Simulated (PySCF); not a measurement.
CH5NO2Si2, SMILES N#CO[SiH2][SiH2]O. Heavy atoms are numbered as in [N:1]#[C:2][O:3][SiH2:4][SiH2:5][OH:6]. Hydrogens are named by the atom that carries them.

Coordinates come from a PBE-D3(BJ)/def2-SVP optimisation. This is a generated structure with no PubChem entry under its InChIKey; it may be hypothetical. The values are those of a single conformer.

These are PySCF with M06-2X/def2-TZVP values and carry that method's errors.

ESP charges are fitted to the potential on shells at 1.4 to 2.0 van der Waals radii. Atomic charges (e), one atom of each kind:

```csv
atom,ESP fit,meta-Löwdin,Löwdin,Mulliken
N1,…,-0.32,-0.01,-0.12
C2,…,0.28,-0.40,0.08
O3,-0.29,-0.51,0.17,-0.32
Si4 (SiH2),0.35,0.63,0.24,0.29
Si5 (SiH2),…,0.66,0.08,0.27
O6 (OH),-0.66,-0.76,-0.17,-0.57
H on Si4,…,-0.08,-0.02,0.01
H on Si5,-0.07,-0.09,-0.03,0.01
H on O6,0.44,0.35,0.19,0.34
```

### Question
Complete the blanks. (The exact figures need the calculation; the answer reports its results.)

### Answer

- N1, ESP fit: -0.52
- C2, ESP fit: 0.48
- Si5 (SiH2), ESP fit: 0.39
- H on Si4, ESP fit: -0.04

Computed Mayer and Wiberg (Löwdin basis) orders of the bonds:
```json
[
 {"bond": "N1–C2", "Mayer": "2.91", "Wiberg": "3.32"},
 {"bond": "C2–O3", "Mayer": "1.23", "Wiberg": "1.90"},
 {"bond": "O3–Si4", "Mayer": "0.87", "Wiberg": "1.21"},
 {"bond": "Si4–Si5", "Mayer": "0.93", "Wiberg": "1.07"},
 {"bond": "Si5–O6", "Mayer": "1.12", "Wiberg": "1.66"}
]
```
